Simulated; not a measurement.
Es, 99 electrons, occupied as [Rn] 5f11 7s2.

Calculated with a radial shooting solver on a logarithmic mesh with Libxc functionals: scalar-relativistic Kohn-Sham, BLYP, spin-polarised, spherical densities, point nucleus; open shells are filled with parallel spins first (spin-orbit coupling, left out, can overturn this in heavy ions).

Energy parts (eV):
| part | energy |
|---|---|
| total | -920628.34 |
| kinetic | 1124808.16 |
| electron-nucleus | -2369561.90 |
| Hartree | 338871.82 |
| exchange-correlation | -14746.42 |

Orbitals (lengths in bohr, moments of r in powers of bohr; r(90%) holds 90 % of the orbital's charge):
| orbital | occ. | eigenvalue (eV) | <r^2> | <r> | r(90%) |
|---|---|---|---|---|---|
| 1s down | 1 | -139386.8 | 0.0002102 | 0.01216 | 0.0227 |
| 1s up | 1 | -139386.8 | 0.0002102 | 0.01216 | 0.0227 |
| 2s up | 1 | -26821.50 | 0.003112 | 0.05104 | 0.0801 |
| 2s down | 1 | -26821.49 | 0.003112 | 0.05104 | 0.0801 |
| 2p up | 3 | -21603.14 | 0.002917 | 0.04873 | 0.0799 |
| 2p down | 3 | -21603.12 | 0.002917 | 0.04873 | 0.0799 |
| 3s up | 1 | -6925.782 | 0.01999 | 0.1320 | 0.194 |
| 3s down | 1 | -6925.380 | 0.01999 | 0.1320 | 0.194 |
| 3p up | 3 | -5503.531 | 0.02219 | 0.1382 | 0.207 |
| 3p down | 3 | -5503.103 | 0.02219 | 0.1382 | 0.207 |
| 3d up | 5 | -4418.465 | 0.01861 | 0.1262 | 0.195 |
| 3d down | 5 | -4418.126 | 0.01860 | 0.1262 | 0.195 |
| 4s up | 1 | -1836.602 | 0.09082 | 0.2837 | 0.405 |
| 4s down | 1 | -1836.342 | 0.09083 | 0.2837 | 0.405 |
| 4p up | 3 | -1374.163 | 0.1086 | 0.3093 | 0.446 |
| 4p down | 3 | -1373.948 | 0.1086 | 0.3093 | 0.446 |
| 4d up | 5 | -960.9801 | 0.1175 | 0.3198 | 0.472 |
| 4d down | 5 | -960.7399 | 0.1175 | 0.3197 | 0.472 |
| 4f up | 7 | -540.4511 | 0.1117 | 0.3101 | 0.476 |
| 4f down | 7 | -540.0668 | 0.1117 | 0.3100 | 0.476 |
| 5s up | 1 | -420.0680 | 0.3725 | 0.5773 | 0.813 |
| 5s down | 1 | -418.8546 | 0.3718 | 0.5767 | 0.812 |
| 5p up | 3 | -272.5554 | 0.4817 | 0.6552 | 0.930 |
| 5p down | 3 | -271.0050 | 0.4807 | 0.6545 | 0.929 |
| 5d up | 5 | -132.0006 | 0.6527 | 0.7581 | 1.10 |
| 5d down | 5 | -130.2121 | 0.6518 | 0.7575 | 1.10 |
| 6s up | 1 | -58.6580 | 1.812 | 1.273 | 1.81 |
| 6s down | 1 | -57.1341 | 1.829 | 1.278 | 1.82 |
| 6p up | 3 | -24.7987 | 3.007 | 1.630 | 2.38 |
| 6p down | 3 | -23.7602 | 3.071 | 1.646 | 2.41 |
| 5f up | 7 | -5.0349 | 1.671 | 1.152 | 1.87 |
| 7s up | 1 | -3.9884 | 17.01 | 3.858 | 5.76 |
| 7s down | 1 | -3.8725 | 17.48 | 3.911 | 5.84 |
| 5f down | 4 | -3.3834 | 1.792 | 1.182 | 1.94 |

The highest occupied level is 5f down at -3.383 eV. For comparison, the ionisation energy in NIST's Atomic Spectra Database is 6.368 eV (measured). In exact Kohn-Sham theory the highest level is minus the ionisation energy, but local and semilocal functionals leave it too shallow, through self-interaction and a potential that decays too fast; potentials with the right tail come closer.

The run behind this needed 0.39 s (wall time) on one thread (processor not recorded).
